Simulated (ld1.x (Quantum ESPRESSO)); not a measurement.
**PBE PAW dataset for caesium (Cs), scalar-relativistic all-electron reference.**

| Property | Result |
| --- | --- |
| Element | Cs |
| Generator | ld1.x (Quantum ESPRESSO) 7.5 |
| Type | PAW |
| Functional | PBE |
| Relativity | scalar-relativistic |
| Frozen core | [Kr] 4d10 |
| Valence charge | 9 |
| Reference configuration | 5s2 5p6 5d0 6s0.75 6p0.25 |
| Partial waves | 5s (bound): rcut 2.25, rcutus 2.95 bohr; 6s (bound): rcut 2.25, rcutus 2.95 bohr; 5p (bound): rcut 2.75, rcutus 3.40 bohr; 6p (bound): rcut 2.75, rcutus 3.40 bohr; 5d (bound, empty): rcut 4.10, rcutus 4.70 bohr; 5d channel at 4.55 Ry: rcut 4.10, rcutus 4.70 bohr |
| Local potential | all-electron potential smoothed inside 2.20 bohr (lloc = -1) |
| Core correction | Bessel-smoothed model core, default radius (core density twice the valence density) |
| Augmentation charge | BESSEL, radius 1.75 bohr |

What the tests gave:

```
Ghost test                                : ghost state, extra bound levels that the all-electron valence spectrum of the same l lacks: d at -88.3 eV (p not tested); a true bound ghost makes a file unfit for plane-wave use (spherical-Bessel basis up to 400 Ry, 20 bohr box)
Configuration tests                       : test run stopped at test 5 of 7 (negative rho)
Lowest eigenvalue of the overlap operator : -0.23 (p channel); it is negative, so in a basis up to 400 Ry S is not positive definite and the file is unfit for use
```

Note: ghost state, extra bound levels that the all-electron valence spectrum of the same l lacks: d at -88.3 eV (p not tested). A true bound ghost makes a file unfit for plane-wave use. Its overlap operator is not positive definite in a basis up to 400 Ry (lowest eigenvalue p -0.23), so the file is unfit for use: the generalised eigenproblem breaks down once the basis is large enough, and its test numbers describe a broken file.

Generation and tests took about 3.3 s on one core of a shared server CPU.
